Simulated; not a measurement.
All-electron atom: Mn I in [Ar] 3d5 4s2. Method: non-relativistic Kohn-Sham, LDA (Slater exchange, Perdew-Wang correlation), spin-polarised, spherical densities, point nucleus; open shells are filled with parallel spins first; computed with a radial shooting solver on a logarithmic mesh with Libxc functionals.

Normalised radial functions P(r) = r R(r), r in bohr:

| r | 3p down | 3d down |
|---|---|---|
| 0.005244 | 0.0044 | 0.0000 |
| 0.007886 | 0.0097 | 0.0001 |
| 0.01186 | 0.0209 | 0.0002 |
| 0.01798 | 0.0446 | 0.0006 |
| 0.02703 | 0.0901 | 0.0019 |
| 0.04065 | 0.1723 | 0.0058 |
| 0.06113 | 0.3027 | 0.0169 |
| 0.09267 | 0.4703 | 0.0470 |
| 0.1394 | 0.5840 | 0.1162 |
| 0.2096 | 0.4746 | 0.2535 |
| 0.3177 | -0.0188 | 0.4751 |
| 0.4777 | -0.7212 | 0.7161 |
| 0.7184 | -1.1192 | 0.8485 |
| 1.08 | -0.9019 | 0.7803 |
| 1.638 | -0.4035 | 0.5670 |
| 2.463 | -0.0961 | 0.3408 |
| 3.704 | -0.0098 | 0.1643 |
| 5.614 | -0.0003 | 0.0541 |
| 8.443 | 0.0000 | 0.0102 |

3p down: eigenvalue -50.788 eV, 1 radial node at r = 0.314 bohr, <r> = 0.915 bohr, 90 % of the charge inside 1.42 bohr. 3d down (empty): eigenvalue -4.371 eV, 0 radial nodes, <r> = 1.34 bohr, 90 % of the charge inside 2.45 bohr.

The calculation behind this took 0.11 s (wall time) on one thread (processor not recorded).
